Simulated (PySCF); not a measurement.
Ga(Cl)2(OH)(OH2) (Cl₂GaH₃O₂), SMILES O.[OH][Ga]([Cl])[Cl] (of its parts, which are bonded in the computed structure), neutral, multiplicity 1.

Geometry optimised at B3LYP-D3(BJ)/def2-SVP. The structure was generated by enumeration; whether it is a known compound was not checked. One conformer was computed; it need not be the lowest.

Calculation: TDDFT-PBE/def2-SVPD run with PySCF 2.14.0.

Vertical excitations. Gas-phase values at a fixed geometry.

Computed lowest excited states:
```
state  energy (eV)  λ (nm)      f                                                  main pairs
-----  -----------  ------  -----  ----------------------------------------------------------
S1            5.33     233  0.003                                              HOMO→LUMO 99 %
S2            5.60     221  0.037                                            HOMO−1→LUMO 94 %
S3            5.64     220  0.003                          HOMO−2→LUMO 68 %, HOMO−3→LUMO 27 %
S4            5.73     216  0.053                          HOMO−3→LUMO 69 %, HOMO−2→LUMO 27 %
S5            5.94     209  0.059                                            HOMO−4→LUMO 97 %
S6            6.35     195  0.003                                            HOMO→LUMO+1 98 %
S7            6.62     187  0.031    HOMO−5→LUMO 51 %, HOMO−1→LUMO+1 31 %, HOMO−2→LUMO+1 16 %
S8            6.65     186  0.006    HOMO−3→LUMO+1 50 %, HOMO−1→LUMO+1 31 %, HOMO−5→LUMO 12 %
S9            6.73     184  0.010  HOMO−3→LUMO+1 43 %, HOMO−1→LUMO+1 25 %, HOMO−2→LUMO+1 21 %
S10           6.77     183  0.030                        HOMO−2→LUMO+1 52 %, HOMO−5→LUMO 26 %
T1            5.10     243      0                                              HOMO→LUMO 99 %
T2            5.34     232      0                                            HOMO−1→LUMO 99 %
T3            5.41     229      0                                            HOMO−2→LUMO 92 %
T4            5.45     228      0                                            HOMO−3→LUMO 93 %
```
Triplets are in the Tamm–Dancoff approximation, which puts them higher than full response would, so one can lie above its singlet here.
